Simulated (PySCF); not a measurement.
PySCF input (M06-2X/def2-TZVPD):

```python
from pyscf import gto, scf, dft

mol = gto.M(
    atom='''
    Al    0.51373138   -0.10586590    0.27596507
    C    -0.06661567    1.32950840   -0.95262906
    H    -0.92803417    1.84076126   -0.51366780
    H    -0.38376505    0.87718242   -1.89651772
    H     0.71765315    2.05903835   -1.15229376
    F    -0.63162976   -1.26419730    0.63230086
    ''',
    basis='def2-tzvpd',
    charge=1,
    spin=0,
    verbose=4,
)

mf = dft.RKS(mol, xc='m062x').density_fit(auxbasis='def2-universal-jkfit')
mf.grids.level = 4
mf.conv_tol = 1e-9
mf.max_cycle = 100
mf.max_memory = 1500
mf.kernel()
if not mf.converged:
    mf = mf.newton()
    mf.kernel(mf.make_rdm1())
mf.analyze()
```

Part of the output, from SCF convergence through the first 107 of the 147 orbital energies:

```
Extra cycle  E= -381.920873969468  delta_E= -4.32e-12  |g|= 1.61e-06  |ddm|= 4.7e-06
converged SCF energy = -381.920873969468
**** SCF Summaries ****
Total Energy =                        -381.920873969467891
Nuclear Repulsion Energy =              88.969439833588623
One-electron Energy =                 -699.132718451524624
Two-electron Energy =                  228.242404648468096
Two-electron Coulomb Energy =          263.590820683736638
DFT Exchange-Correlation Energy =      -35.348416035268528
HOMO-LUMO gap [eV] =                     7.499192395445584
**** MO energy ****
MO #1   energy= -57.1758956131008  occ= 2
MO #2   energy= -25.430474626506   occ= 2
MO #3   energy= -10.7744030320639  occ= 2
MO #4   energy= -4.70041092377956  occ= 2
MO #5   energy= -3.20446808132453  occ= 2
MO #6   energy= -3.20303682266371  occ= 2
MO #7   energy= -3.19908592093087  occ= 2
MO #8   energy= -1.50074638691308  occ= 2
MO #9   energy= -1.00911578218649  occ= 2
MO #10  energy= -0.769413401669039 occ= 2
MO #11  energy= -0.716045816837014 occ= 2
MO #12  energy= -0.715245932608402 occ= 2
MO #13  energy= -0.693395733198682 occ= 2
MO #14  energy= -0.692139082418271 occ= 2
MO #15  energy= -0.626230251647108 occ= 2
MO #16  energy= -0.350640011960905 occ= 0
MO #17  energy= -0.243428698128774 occ= 0
MO #18  energy= -0.160820139929514 occ= 0
MO #19  energy= -0.14666855364422  occ= 0
MO #20  energy= -0.119233093445387 occ= 0
MO #21  energy= -0.0862476626921333 occ= 0
MO #22  energy= -0.0821812536318326 occ= 0
MO #23  energy= -0.0722414762790537 occ= 0
MO #24  energy= -0.0699120204713819 occ= 0
MO #25  energy= -0.0645257845115463 occ= 0
MO #26  energy= -0.0643322976184328 occ= 0
MO #27  energy= -0.0462022017734041 occ= 0
MO #28  energy= -0.0174635748682579 occ= 0
MO #29  energy= -0.00797572115488596 occ= 0
MO #30  energy= -0.00685838367091599 occ= 0
MO #31  energy= 0.00882134493386907 occ= 0
MO #32  energy= 0.0215072246398825 occ= 0
MO #33  energy= 0.0254234858615223 occ= 0
MO #34  energy= 0.0584080064847445 occ= 0
MO #35  energy= 0.0618573377973411 occ= 0
MO #36  energy= 0.0646988373414741 occ= 0
MO #37  energy= 0.0795387256000903 occ= 0
MO #38  energy= 0.0805739914887239 occ= 0
MO #39  energy= 0.0834510968780101 occ= 0
MO #40  energy= 0.0921993134764265 occ= 0
MO #41  energy= 0.122599212503351  occ= 0
MO #42  energy= 0.134205555121474  occ= 0
MO #43  energy= 0.135561633522205  occ= 0
MO #44  energy= 0.145078966665072  occ= 0
MO #45  energy= 0.157198016625478  occ= 0
MO #46  energy= 0.178971635614363  occ= 0
MO #47  energy= 0.179095218769206  occ= 0
MO #48  energy= 0.187257265226867  occ= 0
MO #49  energy= 0.202648087768849  occ= 0
MO #50  energy= 0.212537232584766  occ= 0
MO #51  energy= 0.230728203486266  occ= 0
MO #52  energy= 0.23520634688649   occ= 0
MO #53  energy= 0.269565995548957  occ= 0
MO #54  energy= 0.306294455241961  occ= 0
MO #55  energy= 0.312002517726047  occ= 0
MO #56  energy= 0.340416333388358  occ= 0
MO #57  energy= 0.345492088672761  occ= 0
MO #58  energy= 0.35885452496793   occ= 0
MO #59  energy= 0.399512207474475  occ= 0
MO #60  energy= 0.429141533051257  occ= 0
MO #61  energy= 0.464172940025931  occ= 0
MO #62  energy= 0.478953479398858  occ= 0
MO #63  energy= 0.479228871210415  occ= 0
MO #64  energy= 0.494622349204297  occ= 0
MO #65  energy= 0.526738156438069  occ= 0
MO #66  energy= 0.547695145083641  occ= 0
MO #67  energy= 0.557345195360649  occ= 0
MO #68  energy= 0.569989087897081  occ= 0
MO #69  energy= 0.574173488291635  occ= 0
MO #70  energy= 0.602310205788323  occ= 0
MO #71  energy= 0.612125630854738  occ= 0
MO #72  energy= 0.633847447798603  occ= 0
MO #73  energy= 0.64699373218495   occ= 0
MO #74  energy= 0.651037044427983  occ= 0
MO #75  energy= 0.667005170890318  occ= 0
MO #76  energy= 0.678420381150669  occ= 0
MO #77  energy= 0.726887796363566  occ= 0
MO #78  energy= 0.749191218790771  occ= 0
MO #79  energy= 0.827635489156998  occ= 0
MO #80  energy= 0.864635284420641  occ= 0
MO #81  energy= 0.871795142638765  occ= 0
MO #82  energy= 0.914965013755592  occ= 0
MO #83  energy= 0.958674182557112  occ= 0
MO #84  energy= 0.990397216247866  occ= 0
MO #85  energy= 0.997358103613113  occ= 0
MO #86  energy= 1.02041462205116   occ= 0
MO #87  energy= 1.05347188116059   occ= 0
MO #88  energy= 1.08518094842555   occ= 0
MO #89  energy= 1.29293966374176   occ= 0
MO #90  energy= 1.44985561651161   occ= 0
MO #91  energy= 1.56911165201113   occ= 0
MO #92  energy= 1.58802388288977   occ= 0
MO #93  energy= 1.59151010057444   occ= 0
MO #94  energy= 1.74985110959511   occ= 0
MO #95  energy= 1.75680685937255   occ= 0
MO #96  energy= 1.80860104830448   occ= 0
MO #97  energy= 1.91074793029197   occ= 0
MO #98  energy= 1.92348892032615   occ= 0
MO #99  energy= 1.94673430168575   occ= 0
MO #100 energy= 2.01312334092709   occ= 0
MO #101 energy= 2.13569323501874   occ= 0
MO #102 energy= 2.13797881675888   occ= 0
MO #103 energy= 2.14728566899725   occ= 0
MO #104 energy= 2.16299029139674   occ= 0
MO #105 energy= 2.24523495226165   occ= 0
MO #106 energy= 2.27085083688073   occ= 0
MO #107 energy= 2.27723913165488   occ= 0
```
